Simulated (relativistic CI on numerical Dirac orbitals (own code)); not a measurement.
Radial Dirac CI calculation of Ra31+.

Command:

```sh
python run_levels.py task.json out
```

Input:

```
atom Ra  Z=88  charge=31  electrons=57
nucleus A=226  rms_radius_fm=5.7211
hamiltonian dirac-coulomb  breit=on  qed=off  c_scale=1
orbitals kli  potential=per-configuration
slater_scale 1
correlation none
mixing on
grid step=0.0125 r_max=4.41
scf mixing=0.4 start=bare max_iterations=150 tolerance=2e-08 node_fill=0.05
configurations
  [Kr] 4d10 4f11
  [Kr] 4d10 4f10 5s
end
```

Output:

```
SCF 1: [Kr] 4d10 4f11
 iter      energy (Ha)   residual   last orbital (Ha)
    1    -23285.759088   1.67e+01   -243.57973
    2    -24164.464292   1.01e+01   -145.06737
    3    -24510.429899   2.76e+00    -40.58154
    4    -24560.151185   9.53e-01    -50.33207
    5    -24563.409748   2.06e-01    -45.14917
    6    -24563.674239   2.45e-02    -44.30296
    7    -24563.671992   1.21e-02    -44.10714
    8    -24563.674813   9.70e-04    -44.15755
    9    -24563.674955   2.60e-04    -44.15932
   10    -24563.674991   5.47e-06    -44.16084
   11    -24563.674990   1.24e-07    -44.16080
   12    -24563.674990   8.25e-09    -44.16080
SCF 2: [Kr] 4d10 4f10 5s
 iter      energy (Ha)   residual   last orbital (Ha)
    1    -23307.414344   1.67e+01   -168.08156
    2    -24165.687802   1.01e+01   -106.43974
    3    -24506.134806   2.75e+00    -38.29355
    4    -24556.493586   7.53e-01    -41.61630
    5    -24557.508077   2.13e-01    -38.66130
    6    -24557.765707   2.86e-02    -38.37030
    7    -24557.763358   1.33e-02    -38.28500
    8    -24557.766508   1.04e-03    -38.30061
    9    -24557.766663   2.80e-04    -38.29997
   10    -24557.766701   1.35e-05    -38.30050
   11    -24557.766703   5.90e-07    -38.30053
   12    -24557.766703   6.04e-09    -38.30053
orbital energies (Ha): 3d5/2 -148.4214  4s -77.3875  4p1/2 -72.1538  4p3/2 -65.2415  4d3/2 -56.7942  4d5/2 -55.4614  4f5/2 -44.5183  4f7/2 -44.1608
configuration averages (Ha): Dirac-Coulomb, Breit, QED
  4f11                        -24563.674990   31.624282    0.000000
  4f10 5s                     -24557.766703   31.651680    0.000000
levels: no., configuration, term, J, E (cm-1), weight
   1 4f11                   4I*  15/2             0.0  0.87
   2 4f11                   2G*  9/2          35400.4  0.43
   3 4f11                   2H*  11/2         44685.9  0.54
   4 4f11                   2P*  3/2          56658.1  0.37
   5 4f11                   4I*  13/2         62704.8  0.96
   6 4f11                   2D*  5/2          89055.7  0.53
   7 4f11                   2H*  9/2          92801.0  0.34
   8 4f11                   4G*  11/2        101375.7  0.48
   9 4f11                   4F*  7/2         102720.5  0.75
  10 4f11                   2G*  7/2         110403.2  0.40
  11 4f11                   4S*  3/2         111001.0  0.48
  12 4f11                   2K*  15/2        113971.0  0.72
  13 4f11                   4G*  9/2         123685.0  0.65
  14 4f11                   2D*  5/2         136527.3  0.43
lowest total energy -24532.773172 Ha
end: converged
```

Against the reference input this run has: start potential bare, QED terms off, end of the grid at 4.41 bohr. The reference run ends at -24510.555904 Ha with Breit and QED terms.

Run time about 0.15 s of CPU on one thread of Neoverse-V2 (shared host).
